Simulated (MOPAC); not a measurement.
HTe⁺ is run here as a closed-shell singlet (RHF). With two electrons in its π level, like NH or SH⁺, the ion has a triplet ground state, so the results below belong to an excited state. MOPAC's line "SYSTEM IS A GROUND STATE" means only that no vibration is imaginary.

MOPAC input (PM6):

```
PM6 FORCE THERMO(298,298) PRECISE LET CHARGE=1 GEO-OK AUX(PRECISION=9) THREADS=1
HTe

Te    0.00000000 1    0.00000000 1   -0.08561503 1
H    -0.00000000 1   -0.00000000 1    1.69580261 1
```

Output:

```
 *******************************************************************************
 **                                                                           **
 **                              MOPAC v23.2.5                                **
 **                                                                           **
 *******************************************************************************
 ** MOPAC's Digital Object Identifier: https://doi.org/10.5281/zenodo.6511958 **
 **                                                                           **
 ** Please cite the open-source release paper for use of this MOPAC version:  **
 ** J. E. Moussa and J. J. P. Stewart (2026)                                  **
 ** MOPAC: An open-source semiempirical molecular orbital program             **
 ** J. Open Source Softw., 11(119), 8025, https://doi.org/10.21105/joss.08025 **
 *******************************************************************************

                              PM6 CALCULATION RESULTS

 *******************************************************************************
 *  PM6        - The PM6 Hamiltonian to be used
 *  GEO-OK     - OVERRIDE INTERATOMIC DISTANCE AND OTHER SAFETY CHECKS
 *
 *
 *
 *                 CHARGE ON SYSTEM = +1
 *
 *
 *
 *  LET        - OVERRIDE SOME SAFETY CHECKS
 *  PRECISE    - TIGHTER CRITERIA TO BE USED
 *  FORCE      - FORCE CALCULATION SPECIFIED
 *  AUX        - OUTPUT AUXILIARY INFORMATION
 *  THERMO     - THERMODYNAMIC QUANTITIES TO BE CALCULATED
 *******************************************************************************
PM6 FORCE THERMO(298,298) PRECISE LET CHARGE=1 GEO-OK AUX(PRECISION=9) THREADS=1
 HTe

   ATOM   CHEMICAL          X               Y               Z
  NUMBER   SYMBOL      (ANGSTROMS)     (ANGSTROMS)     (ANGSTROMS)

     1      Te          0.00000000  *   0.00000000  *  -0.08561503  *
     2       H         -0.00000000  *  -0.00000000  *   1.69580261  *

          CARTESIAN COORDINATES

    NO.       ATOM           X           Y           Z

     1        Te          0.0000      0.0000     -0.0856
     2         H         -0.0000     -0.0000      1.6958

 General Reference for PM6:
 "Optimization of Parameters for Semiempirical Methods V: Modification of NDDO Approximations
 and Application to 70 Elements", J. J. P. Stewart, J. Mol. Mod., 13, 1173-1213 (2007)
 URL: https://link.springer.com/article/10.1007/s00894-007-0233-4

           Empirical Formula: H Te  =     2 atoms

      MOLECULAR POINT GROUP   :   C*v

      RHF CALCULATION, NO. OF DOUBLY OCCUPIED LEVELS = 3

          HEAT OF FORMATION =     252.230489 KCALS/MOLE

          CARTESIAN COORDINATE DERIVATIVES

   NUMBER  ATOM         X            Y            Z

     1      Te     -0.002156     0.000000     0.000000
     2       H      0.002156     0.000000     0.000000

 DIPOLE           X         Y         Z       TOTAL
 POINT-CHG.     1.866     0.000    -0.000     1.866
 HYBRID         0.729     0.000    -0.000     0.729
 SUM            2.595     0.000    -0.000     2.595

          GRADIENT NORM =   0.00305

          MOLECULAR WEIGHT =  128.61

          ROTATIONAL CONSTANTS IN CM(-1)

          A =    0.00000000   B =    5.31207902   C =    5.31207902

           PRINCIPAL MOMENTS OF INERTIA IN UNITS OF 10**(-40)*GRAM-CM**2

          A =        0.0000   B =        5.2696   C =        5.2696

          ORIENTATION OF MOLECULE IN FORCE CALCULATION

    NO.       ATOM         X         Y         Z

     1         Te      -0.0140    0.0000    0.0000
     2          H       1.7675    0.0000   -0.0000

    FIRST DERIVATIVES WILL BE USED IN THE CALCULATION OF SECOND DERIVATIVES

    FOR POINT-GROUP C*v  THERE ARE  84 UNIQUE SYMMETRY FUNCTIONS.

(To convert to Hartree/Bohr^2, multiply by (10^(-21) x N x a0^2)/(4.184 x 627.51) =  0.0642)

           FORCE MATRIX IN MILLIDYNES/ANGSTROM

                 Te  1       H  2
 ------------------------------
    Te    1   2.172721
     H    2   2.172721   2.172721

          HEAT OF FORMATION =     252.230489 KCALS/MOLE

          ZERO POINT ENERGY       2.745 KCAL/MOL

           NORMAL COORDINATE ANALYSIS (Total motion = 1 Angstrom)

   Root No.       1

                 1 Sig

                1920.3

           1   -0.0078
           2    0.0000
           3    0.0000
           4    0.9922
           5   -0.0000
           6   -0.0000

           MASS-WEIGHTED COORDINATE ANALYSIS (NORMAL COORDINATES)

   Root No.       1

                 1 Sig

                1920.3

           1   -0.0885
           2    0.0000
           3    0.0000
           4    0.9961
           5   -0.0000
           6   -0.0000

          DESCRIPTION OF VIBRATIONS

 VIBRATION          1    1Sig        ATOM PAIR     ENERGY CONTRIBUTION    RADIAL
 FREQUENCY          1920.33         Te1 -- H 2        +100.0% (100.0%)    100.0%
 TRANSITION DIPOLE   0.3957
 TRAVEL (Ang.)       0.1874
 REDUCED MASS        1.0000
 EFFECTIVE MASS      1.1764
 FORCE CONSTANT      2.1727

      SYMMETRY NUMBER FOR POINT-GROUP C*v =  1

          SYSTEM IS A GROUND STATE

 HTe

          MOLECULE IS LINEAR

          THERE ARE  1 GENUINE VIBRATIONS IN THIS SYSTEM
          THIS THERMODYNAMICS CALCULATION IS LIMITED TO
          MOLECULES WHICH HAVE NO INTERNAL ROTATIONS

                    CALCULATED THERMODYNAMIC PROPERTIES
                                          *
   TEMP. (K)   PARTITION FUNCTION   H.O.F.    ENTHALPY  HEAT CAPACITY ENTROPY
                                   KCAL/MOL   CAL/MOLE    CAL/K/MOL  CAL/K/MOL

 298.00  VIB.     0.1000D+01                     0.5165     0.0161     0.0019
         ROT.     0.3899D+02                   592.1869     1.9872     9.2670
         INT.     0.3899D+02                   592.7034     2.0033     9.2689
         TRA.     0.1410D+28                  1480.4672     4.9680    40.4657
         TOT.                      252.230    2073.1705     6.9713    49.7346

   *: NOTE: HEATS OF FORMATION ARE RELATIVE TO THE
            ELEMENTS IN THEIR STANDARD STATE AT 298K
              (=  Standard Enthalpy of Formation).

            Hvib:  Zero-point energy is not included.
                   frequencies of less than zero cm-1 are not included.
            Hrot = (3/2)RT
            Htra = (3/2)RT + pV = (5/2)RT

            Heat capacity is Cp, not Cv

          For more information, see: HTTP://OpenMOPAC.net/Manual/thermochemistry.html

           FORCE CONSTANT IN CARTESIAN COORDINATES (Millidynes/A)

    ATOM   CHEMICAL       X               Y               Z
   NUMBER   SYMBOL  FORCE CONSTANT  FORCE CONSTANT  FORCE CONSTANT

      1      Te        2.172721       -0.000013       -0.000013
      2       H        2.172721       -0.000013       -0.000013

 **********************
 *                    *
 * JOB ENDED NORMALLY *
 *                    *
 **********************

 == MOPAC DONE ==
```

The dipole moment of an ion depends on the origin.
